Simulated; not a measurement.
Two structures of C2H8OSi, closed shell, reached by relaxing down either side of one saddle point (PBE0-D4/def2-TZVP). Energies are electronic, without zero-point energy. Program: an electronic-structure code. Basis: def2-TZVPP and def2-QZVPP. Cores are frozen in the correlated methods. Extrapolation: Hartree–Fock as exp(−7.88 √X), correlation as X^−2.97. First:

Si1  (0.653, 0.955, -0.197)
C2  (0.013, -0.789, -0.075)
C3  (-1.389, -0.867, 0.524)
H4  (-2.114, -0.310, -0.076)
H5  (-0.253, 1.787, -1.045)
H6  (0.695, 1.592, 1.153)
O7  (2.166, 0.879, -0.857)
H8  (0.722, -1.370, 0.524)
H9  (0.030, -1.228, -1.078)
H10  (-1.742, -1.899, 0.584)
H11  (-1.417, -0.453, 1.535)
H12  (2.635, 1.702, -0.993)
(Å)

Second:

```json
{"atom": "Si1", "x (Å)": "0.6931", "y (Å)": "1.2453", "z (Å)": "-0.4454"}
{"atom": "C2", "x (Å)": "-0.3521", "y (Å)": "-1.9356", "z (Å)": "0.3418"}
{"atom": "C3", "x (Å)": "-1.4591", "y (Å)": "-1.2421", "z (Å)": "0.5602"}
{"atom": "H4", "x (Å)": "-0.3502", "y (Å)": "1.5792", "z (Å)": "0.5622"}
{"atom": "H5", "x (Å)": "0.0825", "y (Å)": "0.6253", "z (Å)": "-1.6421"}
{"atom": "H6", "x (Å)": "1.6735", "y (Å)": "0.3185", "z (Å)": "0.1830"}
{"atom": "O7", "x (Å)": "1.4391", "y (Å)": "2.6103", "z (Å)": "-1.0008"}
{"atom": "H8", "x (Å)": "0.3166", "y (Å)": "-2.2103", "z (Å)": "1.1502"}
{"atom": "H9", "x (Å)": "-0.0706", "y (Å)": "-2.2595", "z (Å)": "-0.6545"}
{"atom": "H10", "x (Å)": "-2.1285", "y (Å)": "-0.9687", "z (Å)": "-0.2483"}
{"atom": "H11", "x (Å)": "-1.7421", "y (Å)": "-0.9202", "z (Å)": "1.5565"}
{"atom": "H12", "x (Å)": "1.8979", "y (Å)": "3.1578", "z (Å)": "-0.3630"}
```

(1) Which bonds change from the first to the second?

(2) Give the saddle point's structure and its height above each. (An estimate is asked for; the value comes from the calculation.)

The T1 diagnostic stays at or below 0.016.

## Answers

(1) C₂H₈OSi (CC[SiH2]O) → SiH₄O ([OH][SiH3]) + C₂H₄ (C=C); bonds formed: Si1–H4; bonds broken: Si1–C2, C3–H4.

(2) Computed: 72.75 kcal/mol above the first and 40.49 kcal/mol above the second (CCSD(T) at an estimated basis limit (MP2 extrapolated from triple and quadruple zeta, plus CCSD(T) − MP2 in triple zeta)).
```tsv
atom	x (Å)	y (Å)	z (Å)
Si1	0.4418	0.7459	-0.3361
C2	-0.0044	-1.3577	0.0379
C3	-1.1525	-0.7207	0.5172
H4	-1.0055	0.8669	0.3299
H5	-0.1576	0.4524	-1.6574
H6	1.0531	0.6463	1.0204
O7	1.4455	1.9355	-0.9404
H8	0.7250	-1.7312	0.7436
H9	-0.0390	-1.8556	-0.9215
H10	-2.0591	-0.7128	-0.0777
H11	-1.2960	-0.5874	1.5838
H12	2.0488	2.3183	-0.2999
```

Labels in which every atom is bracketed show which atoms are joined, not bond orders.

For scale, one of the runs: CCSD(T)/def2-TZVPP, 247 basis functions, launched by `dft run in.yaml --threads 4 --pin off --events-out ev --progress --plain --max-ram 9574MiB`. The run took 120 s on 4 CPU threads of an Arm Neoverse V1 (shared host), with 5.1 GiB of host memory at its peak.
